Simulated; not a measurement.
Results of a calculation; reference values are marked as such.
Cm XVI, configuration [Hg] 5f1.

Level of theory: non-relativistic Kohn-Sham, LB94 model potential, spin-polarised, spherical densities, point nucleus; open shells are filled with parallel spins first (spin-orbit coupling, left out, can overturn this in heavy ions); relativity is left out, which matters for an element this heavy (a radial shooting solver on a logarithmic mesh with Libxc functionals).

Energy parts (Ry):
part                    energy
kinetic             56751.9147
electron-nucleus  -132873.9463
Hartree             20365.6125
(The LB94 potential has no energy functional, so no total or exchange-correlation energy is given.)

Orbitals (lengths in bohr, moments of r in powers of bohr; r(90%) holds 90 % of the orbital's charge):
| orbital | occ. | eigenvalue (Ry) | r(90%) | <1/r> | <r^4> | <r> |
|---|---|---|---|---|---|---|
| 1s down | 1 | -8105.302 | 0.0279 | 95.48 | 2.751e-07 | 0.01574 |
| 1s up | 1 | -8105.302 | 0.0279 | 95.48 | 2.751e-07 | 0.01574 |
| 2s down | 1 | -1436.898 | 0.101 | 22.69 | 0.00004271 | 0.06574 |
| 2s up | 1 | -1436.897 | 0.101 | 22.69 | 0.00004271 | 0.06574 |
| 2p down | 3 | -1393.542 | 0.0892 | 22.75 | 0.00002638 | 0.05539 |
| 2p up | 3 | -1393.542 | 0.0892 | 22.75 | 0.00002638 | 0.05539 |
| 3s up | 1 | -383.7352 | 0.237 | 8.970 | 0.001351 | 0.1630 |
| 3s down | 1 | -383.7264 | 0.237 | 8.970 | 0.001351 | 0.1630 |
| 3p up | 3 | -362.1740 | 0.229 | 8.943 | 0.001166 | 0.1544 |
| 3p down | 3 | -362.1666 | 0.229 | 8.943 | 0.001166 | 0.1544 |
| 3d up | 5 | -321.7270 | 0.205 | 8.901 | 0.0007366 | 0.1335 |
| 3d down | 5 | -321.7231 | 0.205 | 8.901 | 0.0007366 | 0.1335 |
| 4s up | 1 | -114.8172 | 0.490 | 4.090 | 0.02526 | 0.3454 |
| 4s down | 1 | -114.8138 | 0.490 | 4.089 | 0.02527 | 0.3454 |
| 4p up | 3 | -104.6672 | 0.493 | 4.021 | 0.02568 | 0.3438 |
| 4p down | 3 | -104.6633 | 0.493 | 4.020 | 0.02569 | 0.3439 |
| 4d up | 5 | -85.67471 | 0.497 | 3.884 | 0.02593 | 0.3380 |
| 4d down | 5 | -85.66920 | 0.497 | 3.883 | 0.02594 | 0.3380 |
| 4f up | 7 | -59.28237 | 0.491 | 3.674 | 0.02438 | 0.3205 |
| 4f down | 7 | -59.27333 | 0.491 | 3.674 | 0.02439 | 0.3205 |
| 5s up | 1 | -40.69472 | 0.970 | 1.969 | 0.3913 | 0.6919 |
| 5s down | 1 | -40.67960 | 0.969 | 1.970 | 0.3906 | 0.6915 |
| 5p up | 3 | -36.57661 | 1.01 | 1.890 | 0.4525 | 0.7142 |
| 5p down | 3 | -36.55909 | 1.01 | 1.891 | 0.4515 | 0.7138 |
| 5d up | 5 | -29.23160 | 1.10 | 1.723 | 0.6294 | 0.7676 |
| 5d down | 5 | -29.20900 | 1.10 | 1.725 | 0.6274 | 0.7670 |
| 5f up | 1 | -20.21704 | 1.31 | 1.432 | 1.236 | 0.8920 |
| 5f down | 0 | -20.18556 | 1.31 | 1.434 | 1.230 | 0.8909 |
| 6s up | 1 | -19.80455 | 1.76 | 1.045 | 4.365 | 1.279 |
| 6s down | 1 | -19.75780 | 1.77 | 1.045 | 4.371 | 1.279 |

The highest occupied level is 6s down at -268.82 eV. The configuration is held as typed, so some empty levels lie below it. The spin density at the nucleus is -0.6030 e/bohr^3 (1s 0.0018, 2s 0.0105, 3s -0.3816, 4s 0.6554, 5s -0.8911, 6s 0.0020). Summed over all electrons, <r^2> = 20.15 bohr^2, which gives a Langevin (diamagnetic) susceptibility term of -16 x 10^-6 cm^3/mol.

The run behind this needed 0.31 s of wall time on one thread (processor not recorded).
